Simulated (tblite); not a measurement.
Computed values, GFN2-xTB/tblite, gas phase, harmonic and unscaled. Against measured fundamentals such values can be off by several per cent, at times by over 20. Modes of hydrogen on phosphorus and silicon can be 10 to 20 % off. One conformer each. Thermal functions are those of the rigid rotor and harmonic oscillator, without mixing of conformers.

Task: Order these by their ideal-gas entropy at 298.15 K and 1 bar, highest first (J/(mol K)).
A. `N#C[C@@H]1C[C@H](O[SiH3])[SiH2][SiH2]1`
B. `CO[C@@H]1[C@@H]([SiH3])[C@H]1C(N)=O`
C. `C=C[C@@H]1CCC[P@H]1=O`
D. `CC1=CC[P@](C)(=O)C1`
E. `C=C[C@@H]1CCO[Si@H](N)O1`

Result: A (474.8), B (428.7), E (424.9), D (392.8), C (384.5).

```tsv
SMILES	atoms	mass (u)	symmetry number	modes under 300 cm⁻¹	ZPE (kJ/mol)	S translation (J/(mol K))	S rotation	S vibration	S	Cp
N#C[C@@H]1C[C@H](O[SiH3])[SiH2][SiH2]1	20	173.01	1	9	345.8	173.1	130.0	171.7	474.8	208.5
CO[C@@H]1[C@@H]([SiH3])[C@H]1C(N)=O	20	145.06	1	8	397.2	170.9	124.8	133.0	428.7	181.5
C=C[C@@H]1CCO[Si@H](N)O1	20	145.06	1	8	414.4	170.9	123.6	130.4	424.9	173.6
CC1=CC[P@](C)(=O)C1	19	130.05	1	7	406.5	169.6	119.8	103.4	392.8	156.8
C=C[C@@H]1CCC[P@H]1=O	19	130.05	1	5	409.3	169.6	120.1	94.9	384.5	145.3
```

Entropies and Cp are for 298.15 K and 1 bar.

Time and hardware: 4 of the runs behind this (GFN2-xTB harmonic vibrations; inputs of 19 to 20 atoms) took 1.1 to 1.4 s of wall time each, on one thread of various Arm Neoverse and Intel Xeon processors. The hosts were shared with other jobs.
